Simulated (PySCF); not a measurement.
Assigning NMR signals

Bonds (- single, = double, # triple, : aromatic): C1=C2, C2-C3, C2-P4, P4-C5, C5-C6, C6-Si7, C6-C8, C8-P4. C1 carries H9, H10; C3 carries H11, H12, H13; C5 carries H14, H15; C6 carries H16; Si7 carries H17, H18, H19; C8 carries H20, H21. H10 is cis to C3; H14, H21 are cis to Si7 on the ring; H9 is trans to C3; H15, H20 are trans to Si7 on the ring.

PySCF 2.14.0 with density-fitted response routines calculation with geometry from GFN2-xTB and shielding tensors at PBE0/pcSseg-1 (GIAO); gas phase, one averaged value for each set of equivalent atoms, non-relativistic Hamiltonian, single conformer.

Scale: TMS for 13C, 1H (reference shieldings calculated alike).

(1) Assign these signals to the numbered atoms. 13C{1H} NMR (computed): δ 159.1 (C), 125.5 (CH2), 29.3 (CH2), 25.4 (CH), 24.2 (CH3).

(2) Assign these signals to the numbered atoms. 1H NMR (600 MHz, computed): δ 6.14 (m, 1H), 5.68 (m, 1H), 3.73 (d, 3H), 3.40 (m, 1H), 2.18 (m, 3H), 2.16 (m, 2H), 1.74 (m, 2H).

## Answers

(1) 
159.1 → C2, fully substituted alkene carbon: as expected for a trigonal carbon in a double bond
125.5 → C1, terminal =CH2 carbon: as expected for a trigonal carbon in a double bond
29.3 → C5/C8, sp3 CH2 bonded to P
25.4 → C6, sp3 CH bonded to Si
24.2 → C3, allylic methyl carbon: a saturated carbon with 1 carbon neighbour and no heteroatom attached

C6 and C3 lie closer than the usual error of such a calculation, so a measured spectrum could show them in the other order.

(2) 
6.14 → H10, hydrogen on a terminal =CH2 carbon: olefinic region
5.68 → H9, hydrogen on a terminal =CH2 carbon
3.73 → H17/H18/H19, hydrogen on a silicon bonded to C
3.40 → H16, hydrogen on an sp3 CH bonded to Si
2.18 → H11/H12/H13, hydrogen on an allylic methyl carbon: allylic position
2.16 → H14/H21, hydrogen on an sp3 CH2 bonded to P
1.74 → H15/H20, hydrogen on an sp3 CH2 bonded to P

H11/H12/H13 and H14/H21 lie closer than the usual error of such a calculation, so a measured spectrum could show them in the other order.

Splittings by 31P in the carbon and heteronuclear signals aren't shown, as no couplings were computed. Shifts are as computed. Against solution values, carbons near 30 ppm lie about +3 ppm off and those near 130 ppm about +5 ppm. Of 1211 compounds with measured shifts, 218 miss one by over three times the rms of a fit or turn the order of signals round; such compounds aren't used in these exercises. Multiplicities follow the n + 1 count of equivalent neighbours, as no J values were calculated; m marks all less simple cases, F and P coupling included.

Cost: the PBE0/pcSseg-1 NMR shielding run behind this (21 atoms in its input) took 55 s on one thread of Arm Neoverse V1, with a peak memory of 0.93 GiB. The host was shared, so the time is rough.
